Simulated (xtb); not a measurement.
Here is a job for xtb.
```
$ xtb mol.xyz --gfn 2 --vipea --json

# file mol.xyz
5

C      0.00000000     0.00000000     0.00000000
H      0.63659729     0.62709564     0.61038865
H     -0.62802620    -0.60691709     0.63899460
H      0.61285682    -0.64240181    -0.61871302
H     -0.62142791     0.62222325    -0.63067023
```

Task: Predict the vertical electron affinity (with xtb's empirical shift, which was fitted for a GFN1-type Hamiltonian, not for GFN2) from GFN2-xTB (xtb 6.7.1).

Result: -12.93 eV. This is no estimate of methane's real electron affinity: the minimal valence basis has no diffuse functions, so it forces the extra electron into a high antibonding orbital.

Task: What vertical ionisation energy (with the same program's empirical shift) does GFN2-xTB give?

Result: 12.10 eV
